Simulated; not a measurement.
Reaction (ligand exchange at the Si–N bond): `[AlH2][O]/C=N\[SiH3]` + `C[O][Al]([OH])[F]` → `C[O][Al]([F])[O][SiH3]` + `N=C[O][AlH2]`

Calculated with an electronic-structure code (gas phase, PBE0-D4/def2-TZVP geometries, no zero-point term in ΔE). CBS: MP2 limit from def2 TZ/QZ plus the TZ coupled-cluster correction, frozen cores. This one scheme is used for every species. DFT in def2-TZVPP. B3LYP here is the variant with VWN-RPA as its local correlation; programs differ in this. Each species was taken in one conformer, which may not be the lowest.

```csv
level,ΔE (kJ/mol)
B3LYP-D4,-60.6
B2PLYP,-62.7
B3LYP,-63.1
HF/CBS(def2),-80.0
```

Q: What does CCSD(T)/CBS give? (Estimate.)

A: the program gave: -62.8 kJ/mol. The listed levels differ from it by 2.2, 0.1, -0.3, -17.2 kJ/mol.

Largest T1 diagnostic among the species: 0.015.

From PBE to PBE0 (25 % exact exchange), in def2-TZVPP and without D4, ΔE moves by −5.1 kJ/mol. In def2-TZVPP, CCSD(T) changes the Hartree–Fock value by +14.6 kJ/mol (the triples alone add +3.0 kJ/mol) and MP2 changes it by +18.5 kJ/mol.

CCSD(T)/CBS has its own doubt, a few kJ/mol and more with outer-core shells, so smaller differences from it don't rank the levels.

Wall-clock times of runs on species here: PBE0-D4/def2-TZVP vibrational analysis (2 runs), 99 s to 4 min each. They ran on 2 threads of Arm Neoverse V1 (where recorded). Some shared hosts; development build.
